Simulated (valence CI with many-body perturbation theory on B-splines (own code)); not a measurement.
E1 line list for Mt78+

Calculated by relativistic CI+MBPT: three valence electrons over a frozen Dirac-Fock core [Ar] 3d10, radial functions for each j: 11 s, 11 p, 10 d, 8 f, 5 g, 2 h, with the one-electron correlation potential Σ1, the two-electron term Σ2, the three-electron term Σ3, Breit, model QED; selected CI, second order for the rest, scaled by the run's own slope (own B-spline code, finite nucleus).

The last digits are not significant, and no measured levels were compared; by estimate large intervals hold to a few tenths of a per cent, small ones and those within an open d or f shell to about a per cent.

Lines 51 to 100 of 545 in falling wavelength, among levels below 3057.8 eV, chosen from the strongest by gf and those to the six lowest levels. Wavelengths and rates use the calculated energies. Electric multipoles are in the length gauge with retardation, E1 and E2 with the static RPA response of the core. Weak lines are less certain than strong ones. Lines between different terms over intervals too small for the method are left out, as are lines whose strength nearly cancels. Where a level lies close to another of its J and parity, the split of strength between their lines is uncertain. The highest levels of a list are the least certain.

Levels are named by their leading jj configuration (3d3/2^4 stands for four electrons in 3d with j = 3/2), which in mixed levels can hold well under half, so a name can repeat and another be missing. Letters in brackets count levels of one name in rising energy.

| λ vac (nm) | Upper | Lower | A (s⁻¹) | S (a.u.) |
| --- | --- | --- | --- | --- |
| 5.739 | (4p1/2 4p3/2 4f5/2) J=7/2 [c] | (4s 4d3/2 4d5/2) J=9/2 | 1.11e+11 | 8.29e-02 |
| 5.675 | (4p1/2 4p3/2 4d5/2) J=7/2 [a] | (4s 4p3/2 4d5/2) J=9/2 | 1.16e+11 | 8.39e-02 |
| 5.664 | (4p1/2 4p3/2^2) J=3/2 | (4s 4p3/2^2) J=5/2 | 1.24e+11 | 4.44e-02 |
| 5.652 | (4p1/2 4p3/2 4d5/2) J=5/2 [b] | (4s 4p3/2 4d5/2) J=7/2 [a] | 7.19e+10 | 3.84e-02 |
| 5.646 | (4p1/2 4p3/2 4f5/2) J=5/2 [c] | (4s 4p3/2 4f5/2) J=7/2 [a] | 6.43e+10 | 3.43e-02 |
| 5.633 | (4p1/2 4p3/2 4f7/2) J=11/2 | (4s 4p3/2 4f7/2) J=11/2 | 7.30e+10 | 7.73e-02 |
| 5.630 | (4p1/2^2 4p3/2) J=3/2 | (4s 4p1/2 4p3/2) J=5/2 | 1.67e+11 | 5.87e-02 |
| 5.602 | (4p1/2 4p3/2^2) J=5/2 | (4s 4p3/2^2) J=5/2 | 8.00e+10 | 4.17e-02 |
| 5.544 | (4p1/2 4p3/2 4d5/2) J=9/2 | (4s 4p3/2 4d5/2) J=9/2 | 7.53e+10 | 6.33e-02 |
| 5.538 | (4p1/2 4p3/2 4d3/2) J=5/2 [b] | (4s 4p3/2 4d3/2) J=7/2 | 1.27e+11 | 6.37e-02 |
| 5.257 | (4p1/2^2 4p3/2) J=3/2 | (4s 4p1/2 4p3/2) J=3/2 [a] | 4.38e+10 | 1.26e-02 |
| 5.031 | (4s 4p1/2 4d3/2) J=3/2 [a] | (4s 4p1/2 4p3/2) J=3/2 [b] | 5.46e+10 | 1.37e-02 |
| 4.737 | (4s 4p1/2 4d3/2) J=5/2 | (4s 4p1/2 4p3/2) J=3/2 [b] | 1.62e+10 | 5.10e-03 |
| 4.671 | (4s 4p1/2 4d3/2) J=3/2 [a] | (4s 4p1/2 4p3/2) J=5/2 | 1.90e+10 | 3.83e-03 |
| 4.500 | (4p1/2 4d3/2 4d5/2) J=9/2 | (4p1/2 4p3/2 4d5/2) J=9/2 | 1.06e+11 | 4.78e-02 |
| 4.442 | (4p1/2 4d3/2 4f5/2) J=9/2 | (4p1/2 4d3/2 4d5/2) J=9/2 | 8.23e+10 | 3.56e-02 |
| 4.416 | (4s 4p1/2 4d3/2) J=5/2 | (4s 4p1/2 4p3/2) J=5/2 | 6.66e+10 | 1.70e-02 |
| 4.411 | (4s 4p1/2 4d3/2) J=3/2 [a] | (4s 4p1/2 4p3/2) J=3/2 [a] | 1.81e+10 | 3.07e-03 |
| 4.361 | (4s 4p1/2 4d3/2) J=1/2 | (4s 4p1/2 4p3/2) J=3/2 [b] | 6.24e+09 | 5.11e-04 |
| 4.287 | (4s 4p1/2 4d3/2) J=3/2 [b] | (4s 4p1/2 4p3/2) J=3/2 [b] | 1.27e+10 | 1.98e-03 |
| 4.184 | (4s^2 4d3/2) J=3/2 | (4s^2 4p3/2) J=3/2 | 3.81e+10 | 5.51e-03 |
| 4.183 | (4s 4p1/2 4d3/2) J=5/2 | (4s 4p1/2 4p3/2) J=3/2 [a] | 1.38e+09 | 2.99e-04 |
| 4.023 | (4s 4p1/2 4d3/2) J=3/2 [b] | (4s 4p1/2 4p3/2) J=5/2 | 7.24e+08 | 9.31e-05 |
| 3.888 | (4s 4p1/2 4d3/2) J=1/2 | (4s 4p1/2 4p3/2) J=3/2 [a] | 1.90e+10 | 1.10e-03 |
| 3.829 | (4s 4p1/2 4d3/2) J=3/2 [b] | (4s 4p1/2 4p3/2) J=3/2 [a] | 3.70e+10 | 4.10e-03 |
| 3.824 | (4s 4d5/2 4f7/2) J=7/2 | (4s 4d5/2^2) J=7/2 | 1.67e+11 | 3.69e-02 |
| 3.782 | (4s 4d3/2 4f7/2) J=11/2 | (4s 4d3/2 4d5/2) J=9/2 | 8.88e+10 | 2.85e-02 |
| 3.754 | (4s 4p3/2 4f7/2) J=7/2 [b] | (4s 4p3/2 4d5/2) J=5/2 [b] | 3.30e+11 | 6.89e-02 |
| 3.742 | (4p1/2 4p3/2 4f7/2) J=7/2 [a] | (4p1/2 4p3/2 4d5/2) J=5/2 [b] | 2.79e+11 | 5.78e-02 |
| 3.723 | (4p1/2 4p3/2 4f7/2) J=9/2 [b] | (4p1/2 4p3/2 4d5/2) J=7/2 [b] | 2.77e+11 | 7.06e-02 |
| 3.720 | (4s 4d3/2 4f7/2) J=9/2 [a] | (4s 4p3/2 4f5/2) J=7/2 [a] | 1.41e+11 | 3.58e-02 |
| 3.717 | (4s 4p3/2 4f7/2) J=3/2 | (4s 4p3/2 4d5/2) J=1/2 | 4.03e+11 | 4.09e-02 |
| 3.716 | (4s 4d5/2 4f7/2) J=9/2 | (4s 4d5/2^2) J=9/2 | 2.29e+11 | 5.81e-02 |
| 3.708 | (4s 4d3/2 4f7/2) J=7/2 [a] | (4s 4p3/2 4f5/2) J=5/2 [a] | 1.25e+11 | 2.52e-02 |
| 3.686 | (4p1/2 4p3/2 4f7/2) J=3/2 | (4p1/2 4p3/2 4d5/2) J=1/2 | 3.46e+11 | 3.42e-02 |
| 3.675 | (4s 4p3/2 4f7/2) J=9/2 [a] | (4s 4p3/2 4d5/2) J=7/2 [a] | 2.98e+11 | 7.31e-02 |
| 3.672 | (4s 4p3/2 4f7/2) J=7/2 [a] | (4s 4p3/2 4d5/2) J=7/2 [a] | 1.48e+11 | 2.90e-02 |
| 3.670 | (4p1/2 4p3/2 4f7/2) J=5/2 [b] | (4p1/2 4p3/2 4d5/2) J=3/2 [b] | 3.34e+11 | 4.88e-02 |
| 3.656 | (4s 4d3/2 4f7/2) J=7/2 [b] | (4s 4d3/2 4d5/2) J=5/2 [b] | 3.16e+11 | 6.09e-02 |
| 3.648 | (4s 4d3/2 4f7/2) J=5/2 [b] | (4s 4d3/2 4d5/2) J=3/2 [b] | 3.20e+11 | 4.60e-02 |
| 3.638 | (4s 4p1/2 4f7/2) J=7/2 [b] | (4s 4p1/2 4d5/2) J=5/2 [b] | 5.60e+11 | 1.06e-01 |
| 3.634 | (4s 4p1/2 4f7/2) J=5/2 | (4s 4p1/2 4d5/2) J=3/2 | 6.86e+11 | 9.75e-02 |
| 3.631 | (4s 4d3/2 4f7/2) J=3/2 | (4s 4d3/2 4d5/2) J=1/2 | 3.39e+11 | 3.20e-02 |
| 3.630 | (4s 4p3/2 4f7/2) J=5/2 [b] | (4s 4p3/2 4d5/2) J=3/2 [b] | 4.51e+11 | 6.39e-02 |
| 3.624 | (4s 4p3/2 4f7/2) J=5/2 [a] | (4s 4p3/2 4d5/2) J=3/2 [a] | 4.83e+11 | 6.80e-02 |
| 3.595 | (4s^2 4f7/2) J=7/2 | (4s^2 4d5/2) J=5/2 | 7.13e+11 | 1.31e-01 |
| 3.590 | (4p1/2^2 4f7/2) J=7/2 | (4p1/2^2 4d5/2) J=5/2 | 5.30e+11 | 9.68e-02 |
| 3.586 | (4s 4p1/2 4f7/2) J=7/2 [a] | (4s 4p1/2 4d5/2) J=5/2 [a] | 6.34e+11 | 1.16e-01 |
| 3.584 | (4s 4p3/2 4f7/2) J=7/2 [a] | (4s 4p3/2 4d5/2) J=5/2 [a] | 4.36e+11 | 7.92e-02 |
| 3.582 | (4s 4d5/2 4f7/2) J=11/2 | (4s 4d5/2^2) J=9/2 | 1.86e+11 | 5.05e-02 |

Cost: the calculation behind this needed 2.1 min (wall time) on one thread of Intel Xeon Platinum 8259CL (Skylake/Cascade Lake). The host was shared with other jobs, which can slow a run.
